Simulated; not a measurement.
A set of 12 reactions (ligand exchange), with CCSD(T)/CBS values in kJ/mol:

| reaction | ΔE |
| --- | --- |
| `[CH3][AlH][SiH2][GaH2]` + `N[SiH3]` → `[SiH3]N[SiH2][GaH2]` + `[CH3][AlH2]` | -37.0 |
| `C=C[SiH2]S[SiH3]` + HCl → `[SiH3]S[SiH2]Cl` + `C=C` | -91.4 |
| `OBCB[SiH3]` + `OB(O)[SiH3]` → `OB([SiH3])O[SiH3]` + `BCBO` | -113.9 |
| `S[CH2][Al]1[CH]=[CH]1` + HCl → `[Cl][Al]1[CH]=[CH]1` + CH₃SH | -152.8 |
| `COCC[SiH3]` + `CC#CS` → `CC#CS[SiH3]` + `CCOC` | -67.9 |
| `[OH][SbH][SiH2][SeH]` + `C=N` → `C=[N][SbH][OH]` + `[SiH3][SeH]` | 29.7 |
| `C[N]=[W](=[O])([OH])[Cl]` + H–F → `C[N]=[W](=[O])([OH])[F]` + HCl | 15.0 |
| `OC(O)([SiH3])[SiH3]` + `NC(O)(F)F` → `NC(F)(F)O[SiH3]` + `OC(O)[SiH3]` | -117.5 |
| `FCB[O][GaH2]` + CH₃OH → `COB[O][GaH2]` + `CF` | -113.6 |
| `[GeH3][CH2][GeH3]` + `OPO` → `O[P](O)[GeH3]` + `[CH3][GeH3]` | -11.3 |
| `C=[C](Cl)[GeH3]` + `[SiH3]N[SiH3]` → `[SiH3][N]([SiH3])[GeH3]` + `C=CCl` | -23.7 |
| `F[SiH2]O[SiH](Cl)Cl` + `OBS` → `F[SiH2]OBS` + `O[SiH](Cl)Cl` | 17.4 |

Gas-phase electronic energies from the program, PBE0-D4/def2-TZVP geometries. CCSD(T)/CBS is the MP2 limit (def2-TZVPP, def2-QZVPP) plus CCSD(T) − MP2 in def2-TZVPP, frozen cores. This one scheme is used for every species. Functionals use def2-TZVPP. def2 core potentials past Kr. For Ga, Ge, Sb, Se, W outer-core shells are correlated without core-valence functions, which leaves a few kJ/mol of doubt a bond. Scalar relativity is left out up to krypton. Each species was taken in one conformer, which may not be the lowest. Close contacts that the SMILES don't draw, and that count in the energies: Al···S 2.69 Å in `S[CH2][Al]1[CH]=[CH]1`; Ga···F 2.18 Å in `FCB[O][GaH2]`; Ga···O 2.19 Å in `COB[O][GaH2]`.

Task: Give the mean, mean absolute and largest difference (level minus CCSD(T)/CBS, kJ/mol) for: PBE-D4, r2SCAN-D4, PBE0-D4, ωB97X-V, ωB97M-V, B2PLYP, PBE, PBE0, SCS-MP2/def2-TZVPP, CCSD/def2-TZVPP, CCSD(T)/def2-TZVPP, SCS-MP2/def2-QZVPP, MP2/CBS(def2), CCSD/CBS(def2). (Estimate.)

Result: Computed: 
```csv
level,mean,mean absolute,largest
PBE-D4,4.9,10.5,23.8
r2SCAN-D4,-0.9,4.6,-14.1
PBE0-D4,3.1,6.5,15.4
ωB97X-V,-2.0,3.3,-18.0
ωB97M-V,-1.8,3.5,-14.2
B2PLYP,-3.1,4.1,-8.5
PBE,4.3,10.6,25.5
PBE0,2.6,6.9,18.2
SCS-MP2/def2-TZVPP,-3.1,5.0,-11.4
CCSD/def2-TZVPP,-1.2,3.0,-7.8
CCSD(T)/def2-TZVPP,0.2,2.2,4.1
SCS-MP2/def2-QZVPP,-3.4,5.4,-10.8
MP2/CBS(def2),-1.0,4.5,17.3
CCSD/CBS(def2),-1.4,1.9,-4.8
```

The largest T1 diagnostic in the set is 0.020, for `C[N]=[W](=[O])([OH])[F]` (customary mark 0.02).

CCSD(T)/CBS is a level of theory with its own doubt, and the functionals carry their triple-zeta basis error, so these figures describe this set and don't rank the functionals.

Wall times of runs on species here (2 to 15 atoms): PBE-D4/def2-TZVPP single point (46 runs), 0.2 to 6 s each on 2 to 4 threads; r2SCAN-D4/def2-TZVPP single point (46 runs), 0.5 to 9.5 s each on 2 to 4 threads; B97M-V/def2-TZVPP single point (39 runs), 0.45 to 16 s each on 2 to 4 threads; CCSD(T)/def2-QZVPP single point (12 runs), 0.75 s to 6.2 min each on 2 to 4 threads, plus one NVIDIA H100 GPU for 3 of the runs; PBE0-D4/def2-TZVP relaxation (46 runs), 0.65 s to 3.5 min each on 2 to 4 threads; PBE0-D4/def2-TZVP vibrational analysis (38 runs), 1.2 s to 5.2 min each on 2 to 4 threads. They ran on various AMD EPYC, Arm Neoverse and Intel Xeon processors (where recorded). Some hosts and some GPUs were shared, so the times are rough. The program was a development build.
